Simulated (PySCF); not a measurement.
Method: B3LYP-D3(BJ)/def2-TZVP // TPSS-D3(BJ)/def2-SVP (PySCF 2.14.0). All species are isolated molecules in the gas phase. One relaxed conformer stands for a flexible species; it need not be the lowest. B3LYP has the VWN-RPA correlation part, as in Gaussian. 

Reference species: [Cu(CO)(CH3)] (neutral, multiplicity 1).

```json
{
  "HOMO": "-6.45 eV",
  "charge on the central atom (meta-Löwdin)": "0.50 e"
}
```

Changed species: [Cu(H2O)(H)] (L = H2O, X = H; the reference has L = CO, X = CH3).

**Question.** Give the shifts of the HOMO and charge on the central atom (meta-Löwdin).

**Answer.** the HOMO increases by 0.64 eV, to -5.81 eV; the charge on the central atom (meta-Löwdin) falls by 0.32 e, to 0.18 e.
